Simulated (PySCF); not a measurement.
C3H5BO2, SMILES OB1C=COC1. Heavy atoms are numbered as in [OH:1][B:2]1[CH:3]=[CH:4][O:5][CH2:6]1. Hydrogens are named by the atom that carries them.

Coordinates come from a B3LYP-D3(BJ)/def2-SVP optimisation. The structure was generated by enumeration, and PubChem lists no compound with its InChIKey, so it may never have been made. Other conformers were not sampled.

All values below come from PBE/def2-TZVP (PySCF).

ESP charges are fitted to the potential on shells at 1.4 to 2.0 van der Waals radii. Atomic charges (e), one atom of each kind:

```json
[
 {"atom": "O1 (OH)", "meta-Löwdin": "-0.47", "Mulliken": "-0.36", "ESP fit": "-0.59", "IAO": "-0.50", "Löwdin": "0.22"},
 {"atom": "B2", "meta-Löwdin": "0.22", "Mulliken": "0.15", "ESP fit": "0.50", "IAO": "0.30", "Löwdin": "-0.74"},
 {"atom": "C3 (CH)", "meta-Löwdin": "-0.32", "Mulliken": "-0.28", "ESP fit": "-0.56", "IAO": "-0.39", "Löwdin": "-0.12"},
 {"atom": "C4 (CH)", "meta-Löwdin": "0.13", "Mulliken": "0.05", "ESP fit": "0.15", "IAO": "0.10", "Löwdin": "-0.21"},
 {"atom": "O5", "meta-Löwdin": "-0.28", "Mulliken": "-0.18", "ESP fit": "-0.24", "IAO": "-0.29", "Löwdin": "0.28"},
 {"atom": "C6 (CH2)", "meta-Löwdin": "-0.15", "Mulliken": "-0.16", "ESP fit": "-0.16", "IAO": "-0.24", "Löwdin": "-0.22"},
 {"atom": "H on O1", "meta-Löwdin": "0.35", "Mulliken": "0.31", "ESP fit": "0.38", "IAO": "0.37", "Löwdin": "0.21"},
 {"atom": "H on C3", "meta-Löwdin": "0.13", "Mulliken": "0.10", "ESP fit": "0.20", "IAO": "0.16", "Löwdin": "0.15"},
 {"atom": "H on C4", "meta-Löwdin": "0.13", "Mulliken": "0.12", "ESP fit": "0.12", "IAO": "0.16", "Löwdin": "0.14"},
 {"atom": "H on C6", "meta-Löwdin": "0.14", "Mulliken": "0.12", "ESP fit": "0.10", "IAO": "0.17", "Löwdin": "0.15"}
]
```

Task: Give the Mayer and Wiberg (Löwdin basis) orders of the bonds. (The exact figures need the calculation; the answer reports its results.)

Result: 
```
bond   Mayer  Wiberg
-----  -----  ------
O1–B2   1.39    2.00
B2–C3   1.17    1.29
C3–C4   1.67    1.82
C4–O5   1.19    1.68
B2–C6   0.99    1.14
O5–C6   0.94    1.31
```
